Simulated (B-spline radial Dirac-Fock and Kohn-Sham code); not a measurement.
**X-ray scattering factor of U⁷⁶⁺**

System: U⁷⁶⁺ in the configuration 1s2 2s2 2p6 3s2 3p4.

The run's input, task.json:

```json
{"items": [{
  "Z": 92,
  "q": 76,
  "cfg": [[1, 0, 2], [2, 0, 2], [2, 1, 6], [3, 0, 2], [3, 1, 4]],
  "A": 238,
  "rrms": 5.8571,
  "do": ["scatter"],
  "s": [0.0, 0.05, 0.1, 0.15, 0.2, 0.25, 0.3, 0.35, 0.4, 0.45, 0.5, 0.6, 0.7, 0.8, 0.9, 1.0, 1.1, 1.2, 1.4, 1.6, 1.8, 2.0, 2.5, 3.0, 3.5, 4.0, 5.0, 6.0],
  "pz": [0, 0.1, 0.2, 0.3, 0.4, 0.5, 0.6, 0.8, 1.0, 1.2, 1.4, 1.6, 1.8, 2.0, 2.5, 3.0, 4.0, 5.0, 7.0, 10.0, 15.0, 20.0, 30.0, 40.0, 60.0, 100.0],
  "hv_scatter": [5000, 8047.8, 10000, 17479.3, 20000, 30000, 100000, 200000]
}]}
```

Run with: `python xray_run.py task.json out`

The computed values come from a radial finite-basis atomic code: Dirac-Fock densities. f₀ is the Fourier transform of the spherical electron density, S the Waller-Hartree incoherent function, and s = sin θ/λ. The electron scattering factor follows from the Mott-Bethe formula f_e = 0.023934 Å⁻¹·(Z − f₀)/s².

| s (Å⁻¹) | f₀ | S | f_e (Å) |
| --- | --- | --- | --- |
| 0 | 16.000 | 0.000 | – |
| 0.05 | 15.997 | 0.004 | 727.622 |
| 0.1 | 15.988 | 0.014 | 181.927 |
| 0.15 | 15.973 | 0.032 | 80.872 |
| 0.2 | 15.952 | 0.057 | 45.503 |
| 0.25 | 15.926 | 0.089 | 29.132 |
| 0.3 | 15.893 | 0.128 | 20.239 |
| 0.35 | 15.855 | 0.174 | 14.877 |
| 0.4 | 15.811 | 0.226 | 11.397 |
| 0.45 | 15.762 | 0.285 | 9.011 |
| 0.5 | 15.707 | 0.350 | 7.304 |
| 0.6 | 15.581 | 0.498 | 5.081 |
| 0.7 | 15.434 | 0.669 | 3.740 |
| 0.8 | 15.268 | 0.860 | 2.870 |
| 0.9 | 15.083 | 1.071 | 2.273 |
| 1 | 14.881 | 1.297 | 1.846 |
| 1.1 | 14.664 | 1.538 | 1.530 |
| 1.2 | 14.433 | 1.791 | 1.289 |
| 1.4 | 13.934 | 2.322 | 0.953 |
| 1.6 | 13.397 | 2.875 | 0.735 |
| 1.8 | 12.835 | 3.433 | 0.585 |
| 2 | 12.261 | 3.984 | 0.477 |
| 2.5 | 10.840 | 5.273 | 0.311 |
| 3 | 9.542 | 6.386 | 0.219 |
| 3.5 | 8.440 | 7.318 | 0.163 |
| 4 | 7.549 | 8.099 | 0.126 |
| 5 | 6.283 | 9.350 | 0.082 |
| 6 | 5.415 | 10.351 | 0.058 |

f₀ starts at the number of electrons, 16, and has fallen to half at s ≈ 3.75 Å⁻¹. The sum of ⟨r²⟩ over the electrons is 0.1618 bohr². For an ion f_e diverges as s goes to zero, because of the net charge.
